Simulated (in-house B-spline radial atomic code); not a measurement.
Successive ionisation energies of polonium; each step leads to the configuration of the next row (after the last: [Kr] 4d10 4f13). Dirac energy differences include first-order Breit, QED and recoil terms. NIST's values go from ground level to ground level; the uncertainty of those that are theory runs from under 0.1 % in few-electron ions to several per cent in heavy many-electron ones. Computed with an all-electron radial atomic-structure program (B-spline basis): Dirac-Hartree-Fock, average of the configuration, finite nuclei.

| ion | configuration | ionisation energy (eV) | tabulated value (eV) | tabulated kind | computed minus tabulated (eV) | highest orbital | largest mean radius (bohr) |
| --- | --- | --- | --- | --- | --- | --- | --- |
| Po14+ | [Xe] 4f14 5d2 | 277.2 | 281 | tabulated theory | -3.8 | 5d5/2 | 0.99322 |
| Po15+ | [Xe] 4f14 5d1 | 300.5 | 304 | tabulated theory | -3.5 | 5d5/2 | 0.97909 |
| Po16+ | [Xe] 4f14 | ? | ? | tabulated theory | ? | ? | ? |
| Po17+ | [Kr] 4d10 4f14 5s2 5p5 | 440.6 | 444 | tabulated theory | -3.4 | 5p3/2 | 0.85635 |
| Po18+ | [Kr] 4d10 4f14 5s2 5p4 | 467.5 | 473 | tabulated theory | -5.5 | 5p3/2 | 0.84807 |
| Po19+ | [Kr] 4d10 4f14 5s2 5p3 | 494.7 | 502 | tabulated theory | -7.3 | 5p3/2 | 0.84007 |
| Po20+ | [Kr] 4d10 4f14 5s2 5p2 | ? | ? | tabulated theory | ? | ? | ? |
| Po21+ | [Kr] 4d10 4f14 5s2 5p1 | 550.4 | 590 | tabulated theory | -39.6 | 5p3/2 | 0.8248 |
| Po22+ | [Kr] 4d10 4f14 5s2 | 650.0 | 670 | tabulated theory | -20.0 | 5s1/2 | 0.74277 |
| Po23+ | [Kr] 4d10 4f14 5s1 | ? | ? | tabulated theory | ? | ? | ? |
| Po24+ | [Kr] 4d10 4f14 | 785.2 | 740 | tabulated theory | 45.2 | 4f7/2 | 0.40943 |

(1) Fill in the row of Po16+.

(2) Fill in the row of Po20+.

(3) Fill in the row of Po23+.

Where a p, d or f electron is removed, the computed value is a mean over both j, so part of the spin-orbit splitting enters the gap to the tabulated one, beside averaging over terms, missing correlation and the tabulated value's own uncertainty.

Results:

(1) ionisation energy (eV): 414.0; tabulated value (eV): 416; computed minus tabulated (eV): -2.0; highest orbital: 5p3/2; largest mean radius (bohr): 0.86542.

(2) ionisation energy (eV): 522.4; tabulated value (eV): 560; computed minus tabulated (eV): -37.6; highest orbital: 5p3/2; largest mean radius (bohr): 0.83231.

(3) ionisation energy (eV): 682.1; tabulated value (eV): 700; computed minus tabulated (eV): -17.9; highest orbital: 5s1/2; largest mean radius (bohr): 0.73674.

Timing: 12 timed runs behind this took 0.85 to 1.6 s of wall time each (median 1.3 s), on one thread (processor not recorded).
